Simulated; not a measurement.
Starting geometry of a relaxation: [C2H7Si]+ (intended: bonds 6 C–H, 2 C–Si, 1 H–Si), reference geometry (rough xTB geometry); pre-relaxed with B3LYP (VWN5)/def2-TZVP. The geometry shown is the pre-relaxed one.

```xyz
10

C     -1.6095     0.1965     0.1994
Si    -0.0249    -0.6208    -0.1794
C      1.5924     0.2113    -0.0790
H     -1.7322     1.0739    -0.4482
H     -2.4640    -0.4687     0.0783
H     -1.5858     0.5800     1.2275
H     -0.0267    -2.0343    -0.5920
H      2.0888     0.1499    -1.0562
H      2.2374    -0.3406     0.6171
H      1.5244     1.2532     0.2324
```
Charge +1, spin multiplicity 1.

Q: What does the optimisation end at, by frozen-core MP2/def2-TZVP, restricted?

A: After 5 energy evaluations the energy has fallen by 0.03 kcal/mol and the intended bonds are there. The end point (Cs): first-order saddle, 69i cm⁻¹. The lowest imaginary mode moves mainly H6, H4, H5, H7. The symmetry of the start probably held the run here.
Displaced along the imaginary mode, the structure relaxes by a further 0.15 kcal/mol and now the bonds are those of the previous point (now against before: another conformation, C–Si–C–H torsions 0/122/123° against 0/58/122/180°). The end point (C2v): minimum.

Final geometry:
```xyz
10

C     -1.5992     0.2271     0.2314
Si    -0.0037    -0.6009    -0.0303
C      1.6022     0.2299    -0.2047
H     -1.5205     1.3121     0.2763
H     -2.2860    -0.0629    -0.5734
H     -2.0468    -0.1514     1.1588
H     -0.0131    -2.0658    -0.1089
H      2.0441    -0.0523    -1.1685
H      2.2860    -0.1538     0.5626
H      1.5376     1.3144    -0.1326
```

Bonds are judged by distance (1.2 times the sum of covalent radii, 1.32 for bridging hydrogen, 1.5 where pieces are held stiffly; atoms across a flat four-ring of two O, N, S or halogen bridges, and doubly bridged s-block atoms, are not joined).
